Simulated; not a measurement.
A set of 12 reactions (hydrogenolysis), with CCSD(T)/CBS values in kJ/mol:

| reaction | ΔE |
| --- | --- |
| `[CH3][Al]([F])[N]=C=O` + H₂ → `[CH3][AlH][N]=C=O` + H–F | 170.7 |
| `[CH3][Al]([F])[N]=C=O` + H₂ → `O=C=[N][AlH][F]` + CH₄ | -17.4 |
| `[CH3][In]([F])[SH]` + H₂ → `[CH3][InH][SH]` + H–F | 55.4 |
| `FC(F)(F)OC(F)(F)C(F)(F)F` + H₂ → `FC(F)OC(F)(F)F` + `FC(F)F` | -89.0 |
| `CCCCCBr` + H₂ → `CCCBr` + `CC` | -57.3 |
| `O[Si](F)(F)O[SiH3]` + H₂ → `F[SiH](F)O[SiH3]` + H₂O | 91.6 |
| `O[Si](F)(F)O[SiH3]` + H₂ → `O[SiH](F)F` + `O[SiH3]` | 113.7 |
| `CCCCCBr` + H₂ → `CCCCBr` + CH₄ | -66.8 |
| `CCC(O)F` + H₂ → `CC(O)F` + CH₄ | -67.6 |
| `CCCCCBr` + H₂ → `CCBr` + `CCC` | -55.7 |
| `FC(F)(F)OC(F)(F)C(F)(F)F` + H₂ → `FC(F)C(F)(F)F` + `OC(F)(F)F` | -98.3 |
| `[CH3][In]([F])[SH]` + H₂ → `[F][InH][SH]` + CH₄ | -31.3 |

Isolated molecules relaxed with PBE0-D4/def2-TZVP; ΔE leaves out vibrations. CCSD(T)/CBS is the MP2 limit (def2-TZVPP, def2-QZVPP) plus CCSD(T) − MP2 in def2-TZVPP, frozen cores. This one scheme is used for every species. DFT in def2-TZVPP. Elements past krypton have def2 core potentials. For Br, In outer-core shells are correlated without core-valence functions, which leaves a few kJ/mol of doubt a bond. Scalar relativity is left out up to krypton. Each species was taken in one conformer, which may not be the lowest.

Question: Give the mean, mean absolute and largest difference (level minus CCSD(T)/CBS, kJ/mol) for: ωB97X-V, ωB97M-V, B2PLYP, r2SCAN, MP2/def2-TZVPP, SCS-MP2/def2-TZVPP, CCSD/def2-TZVPP, CCSD(T)/def2-TZVPP, HF/def2-QZVPP, MP2/def2-QZVPP, SCS-MP2/def2-QZVPP, HF/CBS(def2), MP2/CBS(def2), CCSD/CBS(def2). (Estimate.)

Answer: the program gave:
| level | mean | mean absolute | largest |
| --- | --- | --- | --- |
| ωB97X-V | -0.8 | 3.8 | -9.0 |
| ωB97M-V | -0.1 | 3.4 | 8.5 |
| B2PLYP | -5.5 | 6.9 | -12.3 |
| r2SCAN | 1.4 | 6.3 | 11.0 |
| MP2/def2-TZVPP | 2.0 | 2.8 | 6.0 |
| SCS-MP2/def2-TZVPP | -1.9 | 2.6 | -8.1 |
| CCSD/def2-TZVPP | -5.1 | 5.1 | -10.3 |
| CCSD(T)/def2-TZVPP | -1.3 | 2.0 | -6.8 |
| HF/def2-QZVPP | -17.1 | 17.7 | -29.9 |
| MP2/def2-QZVPP | 3.0 | 3.4 | 7.6 |
| SCS-MP2/def2-QZVPP | -1.1 | 2.6 | -7.9 |
| HF/CBS(def2) | -17.0 | 17.6 | -29.9 |
| MP2/CBS(def2) | 3.3 | 3.9 | 8.7 |
| CCSD/CBS(def2) | -3.8 | 3.8 | -6.8 |

The largest T1 diagnostic in the set is 0.016, for `O=C=[N][AlH][F]` (customary mark 0.02).

CCSD(T)/CBS is a level of theory with its own doubt, and the functionals carry their triple-zeta basis error, so these figures describe this set and don't rank the functionals.

Wall-clock times of runs on species here (2 to 17 atoms): PBE0-D4/def2-TZVPP single point (27 runs), 0.05 to 10 s each on 2 to 4 threads, plus one NVIDIA H100 GPU for 3 of the runs; wB97X-V/def2-TZVPP single point (27 runs), 0.15 to 18 s each on 2 to 4 threads, plus one NVIDIA H100 GPU for 3 of the runs; MP2/def2-QZVPP single point (19 runs), 4.1 to 53 s each on 2 to 4 threads, plus one NVIDIA H100 GPU for 3 of the runs; PBE0-D4/def2-TZVP vibrational analysis (25 runs), 0.15 s to 3.9 min each on 2 to 4 threads, plus one NVIDIA H100 GPU for 2 of the runs. They ran on various AMD EPYC, Arm Neoverse and Intel Xeon processors (where recorded). Some hosts and some GPUs were shared with other jobs. The program was a development build.
